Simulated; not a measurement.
Reactions of CH10N2Si2, SMILES `C[Si](N)(N)[SiH3]`.

Program: an electronic-structure code. Geometries: PBE0-D4/def2-TZVP. ΔE: electronic, gas phase. CBS: MP2 limit from def2 TZ/QZ plus the TZ coupled-cluster correction, frozen cores. This one scheme is used for every species. No spin–orbit coupling; open shells (•) take unrestricted orbitals. For Ge outer-core shells are correlated without core-valence functions, which leaves a few kJ/mol of doubt a bond. Scalar relativity is left out up to krypton. Each species was taken in one conformer, which may not be the lowest.

Question: Order these by ΔE at CCSD(T)/CBS, lowest first. (Best estimate.)
A. `C[Si](N)(N)[SiH3]` + `[AlH3]` → `N[Si](N)([AlH2])[SiH3]` + CH₄
B. `C[Si](N)(N)[SiH3]` + HCl → `N[Si](N)([SiH3])Cl` + CH₄
C. `C[Si](N)(N)[SiH3]` + H₂ → `N[SiH](N)[SiH3]` + CH₄
D. `C[Si](N)(N)[SiH3]` + `NC(O)(F)F` → `NC(F)(F)O[SiH3]` + `C[SiH](N)N`
E. `C[Si](N)(N)[SiH3]` → `[SiH3]`• + `C[Si](N)N`•
F. `C[Si](N)(N)[SiH3]` + `[CH3][Ge]([NH2])([OH])[Cl]` → `C[O][Ge]([CH3])([NH2])[Cl]` + `N[SiH](N)[SiH3]`
G. `C[Si](N)(N)[SiH3]` → `[CH2]` (triplet) + `N[SiH](N)[SiH3]`
H. `C[Si](N)(N)[SiH3]` → `C[SiH](N)[SiH2]N`

Answer: B (-29.4 kcal/mol), D (-22.0 kcal/mol), C (-4.8 kcal/mol), A (+2.1 kcal/mol), H (+6.1 kcal/mol), F (+25.0 kcal/mol), E (+80.3 kcal/mol), G (+115.5 kcal/mol).

Largest T1 diagnostic: 0.015, for `[SiH3]`•.

Wall-clock times of runs on species here (2 to 15 atoms): PBE0-D4/def2-TZVP relaxation (17 runs), 0.15 s to 2.1 min each on 2 to 4 threads, plus one NVIDIA H100 GPU for 4 of the runs; PBE0-D4/def2-TZVP vibrational analysis (11 runs), 0.15 s to 3.4 min each on 2 to 4 threads. They ran on various AMD EPYC and Arm Neoverse processors (where recorded). Some hosts and some GPUs were shared, so the times are rough. The program was a development build.
